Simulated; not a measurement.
C₁₂H₂₀O₄Ti⁻, that is cis-TiMe2(acac)2 with one electron more. Total charge -1; doublet. Geometry PBE-D4/def2-SVP, that of the neutral singlet; atoms count from 1.

```xyz
37

Ti    0.111    0.408    1.278
C    -0.181   -1.209    2.592
H     0.454   -0.988    3.478
H     0.096   -2.192    2.166
H    -1.253   -1.207    2.882
C     0.572    1.919    2.648
H     1.559    1.740    3.125
H    -0.213    1.963    3.434
H     0.597    2.897    2.119
O    -0.517   -1.224   -0.174
C    -1.555   -1.270   -0.879
C    -1.706   -2.426   -1.850
C    -2.624   -0.308   -0.801
C    -2.661    0.724    0.131
C    -3.833    1.664    0.230
O    -1.703    0.950    0.985
H    -2.164   -2.105   -2.806
H    -0.719   -2.888   -2.033
H    -2.375   -3.195   -1.408
H    -3.487   -0.433   -1.471
H    -4.627    1.432   -0.503
H    -3.483    2.706    0.077
H    -4.255    1.621    1.256
O     1.967   -0.326    1.084
C     2.714   -0.573    0.071
C     3.934   -1.415    0.345
C     2.460   -0.061   -1.219
C     1.421    0.865   -1.448
C     1.300    1.586   -2.768
O     0.551    1.172   -0.559
H     4.572   -1.549   -0.547
H     4.526   -0.951    1.160
H     3.609   -2.408    0.718
H     3.166   -0.286   -2.030
H     2.046    1.247   -3.510
H     1.423    2.677   -2.602
H     0.277    1.441   -3.171
```

Single mean-field runs in def2-TZVP are fitted with def2-universal-jkfit. The highest occupied level of the charge -1 doublet lies above zero (up to 0.60 eV). By energy differences its removal costs 0.65 eV (vertical, to the charge 0 singlet, at PBE0-D4/def2-TZVP); self-interaction error and the lack of diffuse functions both raise the level.

(1) Estimate the Mulliken populations of the heavy atoms from the PBE0/def2-TZVP orbitals of the program.

(2) Where does the spin sit?

(3) And the Mayer bond orders between bonded heavy atoms (over 0.3)?

## Answers

(1) 
| atom | charge (e) | spin (α − β) | d electrons |
| --- | --- | --- | --- |
| Ti1 | 1.01 | 0.56 | 2.21 |
| C2 | -0.69 | -0.01 | – |
| C6 | -0.77 | -0.03 | – |
| O10 | -0.36 | 0.02 | – |
| C11 | 0.40 | 0.06 | – |
| C12 | -0.40 | -0.01 | – |
| C13 | -0.45 | -0.02 | – |
| C14 | 0.39 | 0.07 | – |
| C15 | -0.39 | -0.01 | – |
| O16 | -0.44 | -0.02 | – |
| O24 | -0.42 | -0.02 | – |
| C25 | 0.39 | 0.22 | – |
| C26 | -0.39 | -0.02 | – |
| C27 | -0.45 | -0.10 | – |
| C28 | 0.40 | 0.22 | – |
| C29 | -0.40 | -0.02 | – |
| O30 | -0.46 | 0.02 | – |
Mulliken values and Mayer orders depend strongly on the basis.

(2) Summed by element: Ti 0.56, C 0.34, H 0.10, O 0.00, of 1 unpaired in all. Largest on single atoms: Ti1 0.56, C25 0.22, C28 0.22.

(3) Ti1–C2 0.79 (2.10 Å); Ti1–C6 0.76 (2.09 Å); Ti1–O10 0.36 (2.27 Å); Ti1–O16 0.68 (1.92 Å); Ti1–O24 0.69 (2.00 Å); Ti1–O30 0.60 (2.04 Å); O10–C11 1.61 (1.26 Å); C11–C12 0.95 (1.52 Å); C11–C13 1.24 (1.44 Å); C13–C14 1.50 (1.39 Å); C14–C15 0.97 (1.51 Å); C14–O16 1.30 (1.30 Å); O24–C25 1.31 (1.28 Å); C25–C26 0.97 (1.51 Å); C25–C27 1.39 (1.41 Å); C27–C28 1.41 (1.41 Å); C28–C29 0.97 (1.51 Å); C28–O30 1.30 (1.28 Å).
